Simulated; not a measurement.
Effect of the nuclear size on neutral curium, [Rn] 5f7 6d1 7s2. All-electron calculation, Dirac Kohn-Sham, LDA (Slater exchange, Perdew-Wang correlation), spin-unpolarised, spherical densities, finite nucleus; open shells are shared between the two j in proportion to 2j + 1; Fermi nuclear charge, rms radius 5.8153 fm. Program: a radial shooting solver on a logarithmic mesh with Libxc functionals. The rms radius is varied about that value; shifts are against it.

rms radius (fm) = 4.7278: total energy shift (eV) -185; density at nucleus (e/bohr^3) 9.827e+06; 1s1/2 shift (meV) -70800; 2s1/2 shift (meV) -12500; 6s1/2 shift (meV) -40.6; 6p1/2 shift (meV) 0.612; 7s1/2 shift (meV) -2.72; 6d5/2 shift (meV) 2.33; 7p1/2 (empty) shift (meV) 1.03
rms radius (fm) = 5.3733: total energy shift (eV) -77.0; density at nucleus (e/bohr^3) 9.071e+06; 1s1/2 shift (meV) -29400; 2s1/2 shift (meV) -5180; 6s1/2 shift (meV) -16.9; 6p1/2 shift (meV) 0.251; 7s1/2 shift (meV) -1.13; 6d5/2 shift (meV) 0.970; 7p1/2 (empty) shift (meV) 0.426
rms radius (fm) = 5.8153: total energy shift (eV) 0; density at nucleus (e/bohr^3) 8.633e+06; 1s1/2 shift (meV) 0.000; 2s1/2 shift (meV) 0.000; 6s1/2 shift (meV) 0.000; 6p1/2 shift (meV) 0.000; 7s1/2 shift (meV) 0.000; 6d5/2 shift (meV) 0.000; 7p1/2 (empty) shift (meV) 0.000
rms radius (fm) = 6.2166: total energy shift (eV) 71.9; density at nucleus (e/bohr^3) 8.279e+06; 1s1/2 shift (meV) 27500; 2s1/2 shift (meV) 4840; 6s1/2 shift (meV) 15.8; 6p1/2 shift (meV) -0.229; 7s1/2 shift (meV) 1.05; 6d5/2 shift (meV) -0.905; 7p1/2 (empty) shift (meV) -0.397
rms radius (fm) = 7.0598: total energy shift (eV) 229; density at nucleus (e/bohr^3) 7.643e+06; 1s1/2 shift (meV) 87400; 2s1/2 shift (meV) 15400; 6s1/2 shift (meV) 50.1; 6p1/2 shift (meV) -0.714; 7s1/2 shift (meV) 3.35; 6d5/2 shift (meV) -2.88; 7p1/2 (empty) shift (meV) -1.26

Slopes of the eigenvalues against <r^2> in GHz/fm^2, as finite differences over the two radii next to the reference (eigenvalue slopes, not the field-shift constants of lines): 1s1/2 1410000, 2s1/2 248000, 6s1/2 808, 6p1/2 -11.9, 7s1/2 54.0, 6d5/2 -46.4, 7p1/2 (empty) -20.4.

Time and hardware: 5 timed runs behind this took 0.25 to 0.26 s of wall time each (median 0.25 s), on one thread (processor not recorded).
